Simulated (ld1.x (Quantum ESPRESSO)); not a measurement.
# Cutoff test, polonium, TM

polonium (Po), norm-conserving Troullier–Martins (Kleinman–Bylander form), made with ld1.x (Quantum ESPRESSO) 7.5 (PBEsol, scalar-relativistic). Core [Xe] 4f14, reference 5d10 6s1.75 6p4.25. Waves: 6s (bound): rc 1.60 bohr; 5d (bound): rc 1.75 bohr; 5f channel at 0.4 Ry: rc 1.60 bohr; 6p (bound): rc 1.80 bohr. Local part: the p channel. Core correction: none.

The pseudo-atom Hamiltonian at the reference potential is diagonalised in spherical Bessel functions j_l(qr) that vanish at 20 bohr, with q² up to the cutoff. All-electron valence levels (Ry): 6s -1.2659, 5d -2.4699, 6p -0.4273.

Task: How do the lowest levels (Ry) of each channel move with the cutoff, and are there ghosts?

Result:

```
cutoff (Ry)     s #1     s #2     s #3     d #1    d #2    f #1     p #1  Σ f·Δε (mRy)
          8  -1.5842  -1.1817  -0.0340  -0.0968  0.0699  0.1119  -0.3943       24019.5
         12  -3.7444  -1.2237  -0.0422  -0.3552  0.0640  0.1119  -0.4004       21335.6
         18  -5.1097  -1.2342  -0.0426  -1.1271  0.0594  0.1119  -0.4033       13585.6
         25  -5.2714  -1.2512  -0.0432  -1.8169  0.0576  0.1119  -0.4176        6597.7
         35  -5.2800  -1.2610  -0.0437  -2.3373  0.0569  0.1119  -0.4261        1339.7
         45  -5.2845  -1.2617  -0.0438  -2.4485  0.0567  0.1119  -0.4264         226.3
         55  -5.2930  -1.2643  -0.0440  -2.4682  0.0567  0.1119  -0.4269          22.5
         70  -5.3072  -1.2652  -0.0441  -2.4697  0.0567  0.1119  -0.4271           4.6
         90  -5.3106  -1.2655  -0.0442  -2.4698  0.0567  0.1119  -0.4272           2.4
        110  -5.3186  -1.2658  -0.0442  -2.4699  0.0567  0.1119  -0.4272           0.8
        140  -5.3201  -1.2658  -0.0442  -2.4700  0.0567  0.1119  -0.4273           0.1
        400  -5.3218  -1.2659  -0.0442  -2.4700  0.0567  0.1119  -0.4273           0.0
```

Result: ghost state, extra bound levels that the all-electron valence spectrum of the same l lacks: s at -72.4 eV (a true bound ghost makes a file unfit for plane-wave use); 10 mRy is reached at 60 Ry and 1 mRy at 110 Ry.

The calculation behind this took 5 s of wall time on one thread (processor not recorded).
